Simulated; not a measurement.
Starting geometry of a relaxation: C3H12Si2 (intended: SMILES CC[Si@H](C)[SiH3]), positions of C2 and Si3 exchanged.

```xyz
17

C     -1.2218     1.9139    -0.3434
C      0.2413    -0.4837    -0.4630
Si    -1.3074     0.4433     0.0439
C      0.0104    -2.3026    -0.1160
Si     1.9991     0.2605     0.6975
H     -0.3749     2.4051     0.1807
H     -2.1617     2.4280    -0.0520
H     -1.0870     2.0178    -1.4412
H     -1.4390     0.3524     1.1427
H     -2.1807    -0.0208    -0.4606
H      0.4823    -0.2914    -1.9005
H     -0.1721    -2.4516     0.9681
H      0.9241    -2.8549    -0.4170
H     -0.8581    -2.6812    -0.6930
H      2.2143     1.6846     0.4020
H      1.7377     0.0888     2.1341
H      3.1935    -0.5082     0.3179
```
Charge 0, spin multiplicity 1.

Level of theory: PBE0/def2-TZVP, restricted.

After 12 energy evaluations the energy has fallen by 223.8 kcal/mol and it has settled, with no atom migrating, into the isomer that the exchange set up, SMILES C[SiH2][C@H](C)[SiH3]. Against the start: Newly counted as bonds: C2–C4 (1.87 → 1.54 Å), C2–H11 (1.47 → 1.10 Å). The end point (C1): minimum.

Final geometry:
```xyz
17

C     -1.1933     2.1376    -0.3946
C      0.3249    -0.6037    -0.3570
Si    -1.2603     0.3228     0.0582
C      0.1632    -2.1105    -0.1052
Si     1.8260     0.0667     0.5475
H     -0.4209     2.6639     0.1704
H     -2.1521     2.6166    -0.1821
H     -0.9819     2.2682    -1.4590
H     -1.5353     0.1726     1.5169
H     -2.3855    -0.3319    -0.6729
H      0.5096    -0.4284    -1.4261
H     -0.0208    -2.3184     0.9530
H      1.0576    -2.6700    -0.3946
H     -0.6795    -2.5239    -0.6668
H      2.0549     1.5048     0.2374
H      1.6469    -0.0730     2.0192
H      3.0464    -0.6934     0.1561
```

Another start of this set ends 2.42 kcal/mol lower at this level (the intended structure, SMILES CC[Si@H](C)[SiH3]; C1). Bonds are judged by distance (1.2 times the sum of covalent radii, 1.32 for bridging hydrogen, 1.5 where pieces are held stiffly; atoms across a flat four-ring of two O, N, S or halogen bridges, and doubly bridged s-block atoms, are not joined).
